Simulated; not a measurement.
Results of a calculation; reference values are marked as such.
Fractional charge and spin in the 6p shell of astatine: the spin-up occupation runs from 1 to 2 and the spin-down occupation from 0 to 1; the fullest corner is At2+, [Hg] 6p(up 2, down 1). Code: a radial shooting solver on a logarithmic mesh with Libxc functionals. Model: scalar-relativistic Kohn-Sham, BLYP, spin-polarised, spherical densities, point nucleus. Energy (eV) minus the two flat planes that join the four corners (they meet along the diagonal where the two added fractions sum to one electron); zero is where a piecewise linear energy would lie.

down \ up,1,1.25,1.5,1.75,2
0,0.000,-0.904,-1.202,-0.898,0.000
0.25,-0.882,-1.140,-0.800,0.131,-0.833
0.5,-1.172,-0.790,0.179,-0.751,-1.105
0.75,-0.876,0.137,-0.753,-1.072,-0.824
1,0.000,-0.846,-1.124,-0.839,0.000

Corners above the fullest one (they belong to At3+ and the next ion): (up 2, down 0) 26.970 eV, (up 1, down 1) 27.711 eV, (up 1, down 0) 64.607 eV. With half an added electron in each spin the energy lies 0.179 eV from the planes, and with half an added electron in spin up alone -1.202 eV. The planes are only a guide here: the flat-plane condition holds for ground states with one frontier orbital, while this shell is degenerate and averaged over m.

Cost: 25 timed runs behind this took 0.41 to 0.45 s of wall time each (median 0.43 s), on one thread (processor not recorded).
